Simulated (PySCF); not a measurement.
Task: Give a PBE0-D3(BJ)/def2-SVP geometry of `C1(C[C@@H](CO)[C@H]1OC=O)=C`.

Result: 
```
atom  x, y, z in Å
C1     2.6462    1.4731   -1.8382
C2     1.8900    0.7996   -0.9784
C3     2.0839   -0.3993   -0.0813
C4     0.5499   -0.6001   -0.1226
C5    -0.1858   -1.0242    1.1331
O6    -1.5329   -1.2989    0.9184
C7     0.4098    0.8452   -0.6807
O8     0.1688    1.8488    0.3208
C9    -1.0827    2.0394    0.6973
O10   -2.0363    1.4058    0.3261
H11    3.7064    1.2386   -1.9673
H12    2.2286    2.2829   -2.4428
H13    2.7241   -1.2177   -0.4422
H14    2.4247   -0.1013    0.9258
H15    0.2731   -1.2944   -0.9313
H16    0.2847   -1.9500    1.5046
H17   -0.0236   -0.2624    1.9266
H18   -1.9508   -0.4781    0.6155
H19   -0.2976    1.0010   -1.5086
H20   -1.1352    2.8864    1.4110
```

Orientation and origin are arbitrary. Atoms count from 1 in this order. The C–O distances run from 1.204 Å (C9=O10, drawn double) to 1.438 Å (C7–O8, drawn single), a spread of 0.234 Å. The 4-membered ring C2–C3–C4–C7 has internal angles of 87.4° to 91.9° (sum 356°, against 360° for a flat polygon); it is puckered, 0.10 Å rms from its mean plane, widest ring torsion 16°. The 6 C–C bonds span 1.328 Å (C1=C2, drawn double) to 1.556 Å (C4–C7, drawn single), a spread of 0.228 Å. Of the pairs four or more bonds apart, those above aside, C9···H18 is among the closest relative to their van der Waals radii: 2.66 Å, 92 % of the sum of Bondi's values.

Bonds between heavy atoms (Å): C1=C2 1.328, C2–C3 1.510, C3–C4 1.548, C4–C5 1.516, C5–O6 1.391, C4–C7 1.556, C7–O8 1.438, O8–C9 1.321, C9=O10 1.204, C2–C7 1.511.

Method: PBE0-D3(BJ)/def2-SVP geometry optimisation, gas phase in PySCF.

Point group: C1 (no symmetry element, even within 0.4 Å). No PBE0-D3(BJ)/def2-SVP frequencies stand behind this structure, so it isn't proved a minimum. One conformer, not necessarily the lowest (C3–C4–C5–O6 -174°, C4–C5–O6–H -62°, C4–C7–O8–C9 -85°, C7–O8–C9–O10 4°, C1–C2–C3–C4 -156°, C2–C3–C4–C5 -141°, C3–C4–C7–O8 -94°, C1–C2–C7–C4 157°).

Time and hardware: the PBE0-D3(BJ)/def2-SVP geometry optimisation behind this (20 atoms in its input) took 11 min of wall time on one thread (processor not recorded).
